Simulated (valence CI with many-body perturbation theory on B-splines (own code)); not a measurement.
# Cm83+: electric-dipole lines

Level of theory: relativistic CI+MBPT: three valence electrons over a frozen Dirac-Fock core [Ne], a basis of 11 s, 11 p, 10 d, 8 f, 5 g, 2 h functions for each j, with the one-electron correlation potential Σ1 (screened to all orders), the two-electron term Σ2, the three-electron term Σ3, Breit, model QED; selected single and double excitations, second order for the rest, scaled by the run's own slope (own B-spline code, finite nucleus).

The last digits are not significant, and no measured levels were compared; by estimate large intervals hold to a few tenths of a per cent, small ones and those within an open d or f shell to about a per cent.

Lines 151 to 200 of 585 in falling wavelength, among levels below 51744 × 10³ cm⁻¹, chosen from the strongest by gf and those to the six lowest levels. Wavelengths and rates use the calculated energies. Electric multipoles are in the length gauge with retardation, E1 and E2 with the static RPA response of the core. Weak lines are less certain than strong ones. Lines between different terms over intervals too small for the method are left out, as are lines whose strength nearly cancels. The highest levels of a list are the least certain.

Levels are named by their leading jj configuration (3d3/2^4 stands for four electrons in 3d with j = 3/2), which in mixed levels can hold well under half, so a name can repeat and another be missing. Letters in brackets count levels of one name in rising energy.

```
λ vac (nm)                          Upper                          Lower   A (s⁻¹)  S (a.u.) with core polarisation  S without
     2.123  (3p3/2 3d3/2 3d5/2) J=9/2 [b]          (3p3/2^2 3d3/2) J=7/2  1.86e+12                         8.76e-02   8.84e-02
     2.122      (3p3/2^2 3d5/2) J=5/2 [b]                (3p3/2^3) J=3/2  2.13e+12                         6.03e-02   6.09e-02
     2.122      (3d3/2 3d5/2^2) J=3/2 [a]  (3p3/2 3d3/2 3d5/2) J=5/2 [b]  5.42e+11                         1.02e-02   1.03e-02
     2.121  (3p3/2 3d3/2 3d5/2) J=3/2 [b]          (3p3/2^2 3d3/2) J=1/2  1.01e+12                         1.90e-02   1.92e-02
     2.120      (3d3/2 3d5/2^2) J=3/2 [a]  (3p3/2 3d3/2 3d5/2) J=3/2 [a]  8.66e+11                         1.63e-02   1.65e-02
     2.119     (3s 3d3/2 3d5/2) J=5/2 [a]     (3s 3p3/2 3d3/2) J=3/2 [a]  8.89e+11                         2.50e-02   2.53e-02
     2.118          (3p1/2^2 3d5/2) J=5/2          (3p1/2^2 3p3/2) J=3/2  6.04e+11                         1.70e-02   1.72e-02
     2.117  (3p1/2 3d3/2 3d5/2) J=5/2 [a]  (3p1/2 3p3/2 3d3/2) J=5/2 [a]  3.89e+11                         1.09e-02   1.11e-02
     2.117             (3s 3d5/2^2) J=5/2     (3s 3p3/2 3d5/2) J=3/2 [a]  3.05e+11                         8.56e-03   8.64e-03
     2.116             (3s^2 3d5/2) J=5/2             (3s^2 3p3/2) J=3/2  1.14e+12                         3.21e-02   3.24e-02
     2.116      (3d3/2 3d5/2^2) J=7/2 [a]  (3p3/2 3d3/2 3d5/2) J=7/2 [a]  6.13e+11                         2.29e-02   2.31e-02
     2.115  (3p1/2 3d3/2 3d5/2) J=5/2 [b]  (3p1/2 3p3/2 3d3/2) J=3/2 [b]  4.44e+11                         1.24e-02   1.25e-02
     2.114      (3d3/2 3d5/2^2) J=3/2 [b]  (3p3/2 3d3/2 3d5/2) J=5/2 [d]  1.27e+12                         2.37e-02   2.39e-02
     2.113         (3s 3p1/2 3d5/2) J=7/2         (3s 3p1/2 3p3/2) J=5/2  8.95e+11                         3.33e-02   3.36e-02
     2.111      (3p3/2 3d5/2^2) J=3/2 [b]          (3p3/2^2 3d5/2) J=3/2  2.08e+12                         3.86e-02   3.89e-02
     2.109         (3d3/2 3d5/2^2) J=11/2     (3p3/2 3d3/2 3d5/2) J=11/2  4.84e+11                         2.69e-02   2.72e-02
     2.109  (3p1/2 3p3/2 3d5/2) J=5/2 [b]          (3p1/2 3p3/2^2) J=3/2  1.47e+12                         4.08e-02   4.12e-02
     2.108     (3s 3p3/2 3d5/2) J=7/2 [a]             (3s 3p3/2^2) J=5/2  1.27e+12                         4.69e-02   4.73e-02
     2.105          (3d3/2 3d5/2^2) J=1/2  (3p3/2 3d3/2 3d5/2) J=1/2 [a]  8.55e+11                         7.87e-03   7.95e-03
     2.104          (3d3/2 3d5/2^2) J=1/2  (3p3/2 3d3/2 3d5/2) J=3/2 [a]  7.57e+11                         6.96e-03   7.02e-03
     2.103      (3d3/2 3d5/2^2) J=5/2 [a]  (3p3/2 3d3/2 3d5/2) J=5/2 [a]  3.34e+11                         9.20e-03   9.29e-03
     2.102  (3p1/2 3d3/2 3d5/2) J=7/2 [b]  (3p1/2 3p3/2 3d3/2) J=5/2 [b]  8.40e+11                         3.08e-02   3.11e-02
     2.099     (3s 3p3/2 3d5/2) J=3/2 [b]             (3s 3p3/2^2) J=1/2  9.01e+11                         1.64e-02   1.66e-02
     2.098  (3p3/2 3d3/2 3d5/2) J=5/2 [c]      (3p3/2^2 3d3/2) J=3/2 [a]  7.11e+11                         1.94e-02   1.96e-02
     2.098     (3s 3p1/2 3d5/2) J=5/2 [a]     (3s 3p1/2 3p3/2) J=3/2 [a]  1.05e+12                         2.87e-02   2.90e-02
     2.093  (3p1/2 3d3/2 3d5/2) J=3/2 [b]  (3p1/2 3p3/2 3d3/2) J=1/2 [b]  5.95e+11                         1.08e-02   1.09e-02
     2.092             (3s 3d5/2^2) J=5/2     (3s 3p3/2 3d5/2) J=7/2 [a]  2.53e+11                         6.86e-03   6.93e-03
     2.089      (3d3/2 3d5/2^2) J=3/2 [b]  (3p3/2 3d3/2 3d5/2) J=3/2 [c]  4.07e+11                         7.31e-03   7.38e-03
     2.088  (3p1/2 3p3/2 3d5/2) J=7/2 [b]     (3s 3p3/2 3d3/2) J=5/2 [a]  1.22e+12                         4.40e-02   4.44e-02
     2.087      (3d3/2 3d5/2^2) J=7/2 [b]  (3p3/2 3d3/2 3d5/2) J=7/2 [b]  8.84e+11                         3.17e-02   3.20e-02
     2.086          (3p1/2 3d5/2^2) J=1/2  (3p1/2 3p3/2 3d5/2) J=3/2 [b]  1.44e+12                         1.29e-02   1.30e-02
     2.080          (3p1/2 3d5/2^2) J=7/2  (3p1/2 3p3/2 3d5/2) J=7/2 [a]  4.49e+11                         1.60e-02   1.61e-02
     2.077  (3p3/2 3d3/2 3d5/2) J=3/2 [b]      (3p3/2^2 3d3/2) J=3/2 [a]  6.42e+11                         1.14e-02   1.15e-02
     2.076          (3p1/2 3d5/2^2) J=3/2  (3p1/2 3p3/2 3d5/2) J=3/2 [a]  1.07e+12                         1.90e-02   1.92e-02
     2.075     (3s 3d3/2 3d5/2) J=3/2 [a]     (3s 3p3/2 3d3/2) J=1/2 [a]  5.76e+11                         1.02e-02   1.03e-02
     2.075          (3p1/2 3d5/2^2) J=9/2      (3p1/2 3p3/2 3d5/2) J=9/2  4.35e+11                         1.92e-02   1.94e-02
     2.072          (3p1/2 3d5/2^2) J=5/2  (3p1/2 3p3/2 3d5/2) J=5/2 [a]  1.07e+12                         2.83e-02   2.85e-02
     2.071             (3s 3d5/2^2) J=1/2         (3s 3p3/2 3d5/2) J=1/2  7.74e+11                         6.79e-03   6.85e-03
     2.066          (3d3/2 3d5/2^2) J=9/2  (3p3/2 3d3/2 3d5/2) J=9/2 [a]  5.30e+11                         2.31e-02   2.33e-02
     2.063     (3s 3p1/2 3d5/2) J=5/2 [b]         (3s 3p1/2 3p3/2) J=5/2  2.18e+11                         5.68e-03   5.73e-03
     2.060                (3d5/2^3) J=9/2         (3p3/2 3d5/2^2) J=11/2  1.52e+11                         6.56e-03   6.62e-03
     2.056             (3s 3d5/2^2) J=5/2     (3s 3p3/2 3d5/2) J=5/2 [a]  1.42e+12                         3.66e-02   3.69e-02
     2.052      (3d3/2 3d5/2^2) J=5/2 [b]  (3p3/2 3d3/2 3d5/2) J=5/2 [b]  4.70e+11                         1.20e-02   1.21e-02
     2.051         (3s 3d3/2 3d5/2) J=9/2         (3s 3p3/2 3d3/2) J=7/2  1.08e+12                         4.61e-02   4.66e-02
     2.049             (3s 3d5/2^2) J=3/2     (3s 3p3/2 3d5/2) J=3/2 [a]  8.18e+11                         1.39e-02   1.40e-02
     2.049         (3s 3p1/2 3d5/2) J=3/2         (3s 3p1/2 3p3/2) J=5/2  3.20e+10                         5.44e-04   5.50e-04
     2.038                (3d5/2^3) J=3/2      (3p3/2 3d5/2^2) J=5/2 [a]  9.53e+11                         1.59e-02   1.61e-02
     2.027             (3s 3d5/2^2) J=9/2         (3s 3p3/2 3d5/2) J=9/2  6.33e+11                         2.60e-02   2.62e-02
     2.020     (3s 3d3/2 3d5/2) J=7/2 [b]         (3s 3p3/2 3d3/2) J=7/2  1.94e+11                         6.32e-03   6.38e-03
     2.007     (3s 3p3/2 3d5/2) J=7/2 [b]             (3s 3p3/2^2) J=5/2  6.01e+11                         1.92e-02   1.94e-02
```

Cost: the run behind this took 1.7 min on one thread of Arm Neoverse N1. The host was shared, so the time is rough.
